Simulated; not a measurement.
Species: S. Configuration: [He] 2s2 2p5.5 3s2 3p4 4s0.5 (fractional occupations, a model configuration). All-electron calculation, non-relativistic Kohn-Sham, PBEsol, spin-polarised, spherical densities, point nucleus; open shells are filled with parallel spins first. Program: a radial shooting solver on a logarithmic mesh with Libxc functionals.

Unscreened Slater integrals over Kohn-Sham orbitals (hartree). They are taken over the spin-up orbitals.

integral       value
F0(4s,4s)    0.14211
F0(4s,3p)    0.18497
G1(4s,3p)   0.010391
F0(4s,3s)    0.18671
G0(4s,3s)  0.0061959
F0(4s,2p)    0.19552
G1(4s,2p)  0.0027382
F0(3p,3p)    0.48420
F2(3p,3p)    0.24183
F0(3p,3s)    0.51778
G1(3p,3s)    0.34044
F0(3p,2p)    0.66486
F2(3p,2p)    0.10914
G0(3p,2p)   0.042870
G2(3p,2p)   0.042870
F0(3s,3s)    0.55883
F0(3s,2p)    0.74557
G1(3s,2p)   0.054404
F0(2p,2p)     2.1072
F2(2p,2p)    0.97818

Derived for the open shells (J is the average intra-shell exchange parameter used in DFT+U). 2p: J = F2/5 = 0.1956 hartree. 3p: J = F2/5 = 0.04837 hartree; in LS coupling 1D lies 6 F2/25 = 0.05804 hartree above 3P.

Time and hardware: the run behind this took 0.13 s (wall time) on one thread (processor not recorded).
